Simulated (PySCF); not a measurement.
From one molecule to another.

First species: C3HF3N2O.
SMILES with atom numbers: `[F:1][C:2]([F:3])([F:4])[c:5]1[n:6][n:7][cH:8][o:9]1` (hydrogens: H10 on C8)

Geometry (GFN2-xTB, Å), atoms numbered from 1 in this order:
```
atom  x, y, z in Å
F1    -2.1356   -0.2235    1.2487
C2    -1.5656    0.1599    0.0993
F3    -1.8295    1.4645   -0.0475
F4    -2.1714   -0.4880   -0.8874
C5    -0.0905   -0.0976    0.1123
N6     0.5915   -0.8423   -0.6935
N7     1.8674   -0.7682   -0.2977
C8     1.8997    0.0155    0.7264
O9     0.6857    0.4821    1.0466
H10    2.7571    0.3022    1.2991
```

Second species: 2-methylpyridine 1-oxide, C₆H₇NO.
SMILES: `Cc1cccc[n+]1[O-]`

Levels: CAM-B3LYP/def2-SVPD for dipole moment, HOMO energy, LUMO energy, HOMO–LUMO gap, static isotropic polarisability and electronic spatial extent ⟨r²⟩ about the centre of nuclear charge; TDDFT CAM-B3LYP/def2-SVPD for lowest singlet excitation; TDA CAM-B3LYP/def2-SVPD for lowest triplet excitation (Tamm–Dancoff); GFN2-xTB for rotational constant A and rotational constant C. Geometries: GFN2-xTB. Each structure is a single optimised conformer of the isolated species, non-relativistic unless stated; the electronic structure was computed with PySCF and density fitting.

The conformers computed, where there is a choice (atom-mapped SMILES and torsion angles):
- `[F:1][C:2]([F:3])([F:4])[c:5]1[n:6][n:7][cH:8][o:9]1`: F1–C2–C5–N6 120°

Values for the first species:

```
Dipole moment                                                     : 3.11 D
HOMO energy                                                       : -10.25 eV
LUMO energy                                                       : -0.57 eV
HOMO–LUMO gap                                                     : 9.68 eV
Lowest singlet excitation                                         : 5.47 eV
Lowest triplet excitation (Tamm–Dancoff)                          : 4.54 eV
Static isotropic polarisability                                   : 51.0 au
Electronic spatial extent ⟨r²⟩ about the centre of nuclear charge : 991 bohr²
Rotational constant A                                             : 3.705 GHz
Rotational constant C                                             : 1.122 GHz
```

Question: Estimate the same properties for the second species, and the change in each.

Answer: 
| property | first | second | second less first |
| --- | --- | --- | --- |
| dipole moment | 3.11 D | 3.99 D | +0.88 D |
| HOMO energy | -10.25 eV | -7.56 eV | +2.69 eV |
| LUMO energy | -0.57 eV | -0.14 eV | +0.43 eV |
| HOMO–LUMO gap | 9.68 eV | 7.42 eV | -2.26 eV |
| lowest singlet excitation | 5.47 eV | 4.57 eV | -0.90 eV |
| lowest triplet excitation (Tamm–Dancoff) | 4.54 eV | 2.78 eV | -1.76 eV |
| static isotropic polarisability | 51.0 au | 83.2 au | +32.2 au |
| electronic spatial extent ⟨r²⟩ about the centre of nuclear charge | 991 bohr² | 843 bohr² | -148 bohr² |
| rotational constant A | 3.705 GHz | 3.583 GHz | -0.122 GHz |
| rotational constant C | 1.122 GHz | 1.419 GHz | +0.297 GHz |

On the first: The vertical singlet–triplet gap S1 − T1 is 0.93 eV (TDDFT singlet less Tamm–Dancoff triplet; S1: HOMO→LUMO, weight 0.98; T1: HOMO−1→LUMO, weight 0.93). In atomic units the dipole is 1.22 e·bohr (1 au = 2.5417 D).

On the second: The vertical singlet–triplet gap S1 − T1 is 1.79 eV (TDDFT singlet less Tamm–Dancoff triplet; S1: HOMO→LUMO+1, weight 0.67; T1: HOMO→LUMO, weight 0.92). The dipole matches unit charges of opposite sign 0.83 Å apart (1 e·Å = 4.8032 D).

Timing: of two timed runs behind this (TDDFT CAM-B3LYP/def2-SVPD; inputs of 10 to 15 atoms), the shorter needed 32 s of wall time and the longer 53 s, on one thread (processor not recorded).
